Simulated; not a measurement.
Geometry optimisation of C₃H₁₄N₄O₄V, that is [V(NH3)4(mal)]+ with one electron more.

```yaml
crystal:
  periodic: [false, false, false]
  atoms:
    - {symbol: V, position_ang: [-0.327734, -0.332111, -0.186196]}
    - {symbol: N, position_ang: [0.005164, 0.013528, 1.960629]}
    - {symbol: H, position_ang: [-0.522498, -0.519251, 2.667039]}
    - {symbol: H, position_ang: [-0.161908, 1.014093, 2.176295]}
    - {symbol: H, position_ang: [1.007506, -0.140376, 2.178894]}
    - {symbol: N, position_ang: [-0.562159, -0.578790, -2.336239]}
    - {symbol: H, position_ang: [0.382654, -0.794552, -2.692335]}
    - {symbol: H, position_ang: [-0.776715, 0.364550, -2.696986]}
    - {symbol: H, position_ang: [-1.212141, -1.230622, -2.798131]}
    - {symbol: O, position_ang: [1.531537, -0.358659, -0.505549]}
    - {symbol: C, position_ang: [2.281841, 0.539639, 0.169994]}
    - {symbol: O, position_ang: [3.036424, 0.223524, 1.070102]}
    - {symbol: C, position_ang: [1.975571, 1.989676, -0.225775]}
    - {symbol: C, position_ang: [0.520145, 2.290894, 0.156421]}
    - {symbol: O, position_ang: [0.192747, 3.057478, 1.041833]}
    - {symbol: O, position_ang: [-0.368109, 1.525017, -0.514976]}
    - {symbol: H, position_ang: [2.098760, 2.105819, -1.321785]}
    - {symbol: H, position_ang: [2.650303, 2.673045, 0.316943]}
    - {symbol: N, position_ang: [-2.518900, -0.228532, 0.147684]}
    - {symbol: H, position_ang: [-2.897986, -0.499306, 1.067293]}
    - {symbol: H, position_ang: [-3.143370, -0.664638, -0.546692]}
    - {symbol: H, position_ang: [-2.673807, 0.790775, 0.070344]}
    - {symbol: N, position_ang: [-0.208757, -2.521286, 0.160768]}
    - {symbol: H, position_ang: [0.814548, -2.665274, 0.128757]}
    - {symbol: H, position_ang: [-0.604921, -3.149131, -0.554232]}
    - {symbol: H, position_ang: [-0.518196, -2.905509, 1.065901]}
basis:
  gaussian: {orbitals: def2-SVP}
magnetization: {spin_polarized: true, initial_magnetization: 3}
hamiltonian: {xc: pbe, dispersion: d4}
scf: {lower_state_search: "off"}
output: {orbitals: {seedname: orbitals}}
relax: {f_tol: 0.03, max_steps: 70}
```

```sh
$ dft run in.yaml --threads 2 --pin off --events-out ev --progress --plain --max-ram 32768MiB --backend cuda --devices 0, --max-vram 18GiB
```

Shortened log:

```
Functional definition: PBE
  name "PBE"
  cite "Perdew, Burke & Ernzerhof, Phys. Rev. Lett. 77, 3865 (1996) doi:10.1103/PhysRevLett.77.3865"
  parent pbe
  parameter kappa = 0.804
  parameter beta = 0.06672455060314922
  exchange = pbe_x(kappa = kappa, mu = beta*pi^2/3)
  correlation = pbe_c(beta = beta)
these checks for a lower state are left out or cut short: stability, starts, cluster_reference, orbital_swaps, neighbouring_geometries, increment
mean field -43137.94451217 eV, -1585.2902208734 hartree, gradient 4.8e-6 eV, S^2 3.759040; 0 other end points of the search recorded, 0 dependent functions left out
the calculation of the forces begins
relax step   1: F+E_penalty+E_count = -43138.73454026 eV  Δ(F+E_penalty+E_count) = +0.000e0 eV  max|allowed force component| = 2.245e0 eV/Å  Δτ_max = 0.0000 Å  (29 SCF iters, accepted)
these checks for a lower state are left out or cut short: stability, starts, cluster_reference, orbital_swaps, neighbouring_geometries, increment
mean field -43138.26710046 eV, -1585.3020757742 hartree, gradient 1.8e-6 eV, S^2 3.758605; 0 other end points of the search recorded, 0 dependent functions left out
the calculation of the forces begins
relax step   2: F+E_penalty+E_count = -43139.05039572 eV  Δ(F+E_penalty+E_count) = -3.159e-1 eV  max|allowed force component| = 1.424e0 eV/Å  Δτ_max = 0.1963 Å  (34 SCF iters, accepted)
these checks for a lower state are left out or cut short: stability, starts, cluster_reference, orbital_swaps, neighbouring_geometries, increment
mean field -43138.42056382 eV, -1585.3077154487 hartree, gradient 2.4e-6 eV, S^2 3.758624; 0 other end points of the search recorded, 0 dependent functions left out
the calculation of the forces begins
relax step   3: F+E_penalty+E_count = -43139.19205585 eV  Δ(F+E_penalty+E_count) = -1.417e-1 eV  max|allowed force component| = 9.453e-1 eV/Å  Δτ_max = 0.1923 Å  (31 SCF iters, accepted)
these checks for a lower state are left out or cut short: stability, starts, cluster_reference, orbital_swaps, neighbouring_geometries, increment
mean field -43138.46454602 eV, -1585.3093317648 hartree, gradient 9.9e-7 eV, S^2 3.758882; 0 other end points of the search recorded, 0 dependent functions left out
the calculation of the forces begins
relax step   4: F+E_penalty+E_count = -43139.24226081 eV  Δ(F+E_penalty+E_count) = -5.020e-2 eV  max|allowed force component| = 5.607e-1 eV/Å  Δτ_max = 0.0623 Å  (25 SCF iters, accepted)
these checks for a lower state are left out or cut short: stability, starts, cluster_reference, orbital_swaps, neighbouring_geometries, increment
mean field -43138.48316755 eV, -1585.3100160933 hartree, gradient 2.4e-6 eV, S^2 3.758836; 0 other end points of the search recorded, 0 dependent functions left out
the calculation of the forces begins
relax step   5: F+E_penalty+E_count = -43139.27853442 eV  Δ(F+E_penalty+E_count) = -3.627e-2 eV  max|allowed force component| = 3.781e-1 eV/Å  Δτ_max = 0.1764 Å  (27 SCF iters, accepted)
these checks for a lower state are left out or cut short: stability, starts, cluster_reference, orbital_swaps, neighbouring_geometries, increment
mean field -43138.51548872 eV, -1585.3112038744 hartree, gradient 1.8e-6 eV, S^2 3.758890; 0 other end points of the search recorded, 0 dependent functions left out
the calculation of the forces begins
relax step   6: F+E_penalty+E_count = -43139.30663720 eV  Δ(F+E_penalty+E_count) = -2.810e-2 eV  max|allowed force component| = 2.060e-1 eV/Å  Δτ_max = 0.0753 Å  (23 SCF iters, accepted)
these checks for a lower state are left out or cut short: stability, starts, cluster_reference, orbital_swaps, neighbouring_geometries, increment
mean field -43138.51678672 eV, -1585.3112515753 hartree, gradient 1.4e-6 eV, S^2 3.758939; 0 other end points of the search recorded, 0 dependent functions left out
the calculation of the forces begins
relax step   7: F+E_penalty+E_count = -43139.31318728 eV  Δ(F+E_penalty+E_count) = -6.550e-3 eV  max|allowed force component| = 1.473e-1 eV/Å  Δτ_max = 0.0927 Å  (25 SCF iters, accepted)
these checks for a lower state are left out or cut short: stability, starts, cluster_reference, orbital_swaps, neighbouring_geometries, increment
mean field -43138.52344471 eV, -1585.3114962519 hartree, gradient 1.8e-6 eV, S^2 3.758954; 0 other end points of the search recorded, 0 dependent functions left out
the calculation of the forces begins
relax step   8: F+E_penalty+E_count = -43139.31853923 eV  Δ(F+E_penalty+E_count) = -5.352e-3 eV  max|allowed force component| = 1.090e-1 eV/Å  Δτ_max = 0.0424 Å  (23 SCF iters, accepted)
these checks for a lower state are left out or cut short: stability, starts, cluster_reference, orbital_swaps, neighbouring_geometries, increment
mean field -43138.52113780 eV, -1585.3114114741 hartree, gradient 2.2e-6 eV, S^2 3.758930; 0 other end points of the search recorded, 0 dependent functions left out
the calculation of the forces begins
relax step   9: F+E_penalty+E_count = -43139.32017214 eV  Δ(F+E_penalty+E_count) = -1.633e-3 eV  max|allowed force component| = 3.990e-2 eV/Å  Δτ_max = 0.0623 Å  (22 SCF iters, accepted)
these checks for a lower state are left out or cut short: stability, starts, cluster_reference, orbital_swaps, neighbouring_geometries, increment
mean field -43138.52338283 eV, -1585.3114939778 hartree, gradient 1.6e-6 eV, S^2 3.758952; 0 other end points of the search recorded, 0 dependent functions left out
the calculation of the forces begins
relax step  10: F+E_penalty+E_count = -43139.32094550 eV  Δ(F+E_penalty+E_count) = -7.734e-4 eV  max|allowed force component| = 4.937e-2 eV/Å  Δτ_max = 0.0175 Å  (23 SCF iters, accepted)
these checks for a lower state are left out or cut short: stability, starts, cluster_reference, orbital_swaps, neighbouring_geometries, increment
mean field -43138.52348727 eV, -1585.3114978158 hartree, gradient 1.4e-6 eV, S^2 3.758943; 0 other end points of the search recorded, 0 dependent functions left out
the calculation of the forces begins
relax step  11: F+E_penalty+E_count = -43139.32116913 eV  Δ(F+E_penalty+E_count) = -2.236e-4 eV  max|allowed force component| = 1.489e-2 eV/Å  Δτ_max = 0.0115 Å  (24 SCF iters, accepted)
Total energy: -43139.32128567 eV, -1585.3408163661 hartree
Atom 0 at    -0.454584    -0.459015    -0.148084 Å, force    -0.001586    -0.001466    -0.014895 eV/Å
Atom 1 at    -0.053134    -0.040977     1.992082 Å, force    -0.000238    -0.002324    -0.002022 eV/Å
Atom 2 at    -0.545910    -0.533496     2.748980 Å, force     0.000317     0.000520    -0.000072 eV/Å
Atom 3 at    -0.195412     0.978404     2.138257 Å, force     0.000443     0.001898    -0.000891 eV/Å
Atom 4 at     0.966620    -0.174034     2.144822 Å, force     0.000412     0.000741    -0.000880 eV/Å
Atom 5 at    -0.547749    -0.566663    -2.342556 Å, force    -0.000431    -0.000010    -0.001601 eV/Å
Atom 6 at     0.457446    -0.719178    -2.525742 Å, force    -0.000716    -0.000443     0.002249 eV/Å
Atom 7 at    -0.709998     0.435317    -2.534471 Å, force    -0.000067    -0.000366     0.001957 eV/Å
Atom 8 at    -1.097799    -1.127819    -3.004590 Å, force    -0.000014     0.000018    -0.000645 eV/Å
Atom 9 at     1.588224    -0.545102    -0.593879 Å, force     0.003221     0.001962     0.005043 eV/Å
Atom 10 at     2.147257     0.397537     0.136220 Å, force    -0.007131     0.003704     0.003496 eV/Å
Atom 11 at     2.786706     0.191549     1.175473 Å, force     0.000416     0.000248     0.001043 eV/Å
Atom 12 at     1.831650     1.843911    -0.315633 Å, force    -0.000858     0.000518    -0.004114 eV/Å
Atom 13 at     0.380136     2.151729     0.125425 Å, force     0.004641    -0.008343     0.003714 eV/Å
Atom 14 at     0.163113     2.797107     1.158687 Å, force    -0.000013     0.000292     0.000758 eV/Å
Atom 15 at    -0.553769     1.580139    -0.606157 Å, force     0.002072     0.004182     0.004578 eV/Å
Atom 16 at     1.909001     1.915102    -1.418396 Å, force    -0.000856    -0.000921    -0.001241 eV/Å
Atom 17 at     2.523441     2.543970     0.183697 Å, force    -0.000280    -0.000384    -0.001188 eV/Å
Atom 18 at    -2.598821     0.001662     0.177262 Å, force     0.000528     0.002760     0.010483 eV/Å
Atom 19 at    -3.028317    -0.086473     1.107739 Å, force    -0.001408     0.000146    -0.002978 eV/Å
Atom 20 at    -3.320013    -0.272869    -0.502378 Å, force     0.003726     0.001197     0.000318 eV/Å
Atom 21 at    -2.384984     1.010172     0.022847 Å, force    -0.002567    -0.004390    -0.005442 eV/Å
Atom 22 at     0.020954    -2.597549     0.193561 Å, force     0.003408     0.001333     0.010647 eV/Å
Atom 23 at     1.028537    -2.376281     0.043477 Å, force    -0.004264    -0.003303    -0.005515 eV/Å
Atom 24 at    -0.243717    -3.325353    -0.482930 Å, force     0.001197     0.003779     0.000180 eV/Å
Atom 25 at    -0.068877    -3.021791     1.126287 Å, force     0.000049    -0.001349    -0.002982 eV/Å
Dipole moment:    -1.488087    -1.502674    -0.443549 e Å
Checks for a lower state left out: stability, starts, cluster_reference, orbital_swaps, neighbouring_geometries, increment
```

It took 35 s on 2 threads of AMD EPYC 7R13 on a shared host and a share (18 GiB) of an NVIDIA H100 80GB HBM3, peak host memory 0.93 GiB.
